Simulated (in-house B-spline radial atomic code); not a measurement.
Ionisation energies along the 3-electron series, configuration [He] 2s1, as differences of self-consistent energies. NIST's values go from ground level to ground level; the uncertainty of those that are theory runs from under 0.1 % in few-electron ions to several per cent in heavy many-electron ones. Computed with a radial B-spline atomic code at the basis-set limit: non-relativistic Hartree-Fock, average of the configuration, point nuclei.

For ions that NIST doesn't list, the configuration is carried over from the isoelectronic series.

This level leaves out relativity, spin-orbit splitting included, which matters for heavy ions.

| ion | configuration after | ionisation energy (eV) | IE/(q+1)² (eV) | -ε less Coulomb ΔSCF (eV) |
| --- | --- | --- | --- | --- |
| Mt106+ | 1s2 | 39239.0 | 3.4273 | 0.01153 |
| Ds107+ | 1s2 | ? | ? | ? |
| Rg108+ | 1s2 | 40714.0 | 3.4268 | 0.01154 |
| Cn109+ | 1s2 | 41461.7 | 3.4266 | 0.011545 |
| Fl111+ | 1s2 | 42977.5 | 3.4261 | 0.011555 |
| Mc112+ | 1s2 | ? | ? | ? |
| Lv113+ | 1s2 | 44520.5 | 3.4257 | 0.011565 |
| Ts114+ | 1s2 | 45302.2 | 3.4255 | 0.011569 |
| Og115+ | 1s2 | 46090.7 | 3.4253 | 0.011574 |

Q: Fill in the row of Ds107+.

A: ionisation energy (eV): 39973.1; IE/(q+1)² (eV): 3.4271; -ε less Coulomb ΔSCF (eV): 0.011535.

Q: Fill in the row of Mc112+.

A: ionisation energy (eV): 43745.6; IE/(q+1)² (eV): 3.4259; -ε less Coulomb ΔSCF (eV): 0.01156.

Timing: 18 timed runs behind this needed 0.01 to 0.04 s of wall time each (median 0.02 s), on one thread (processor not recorded).
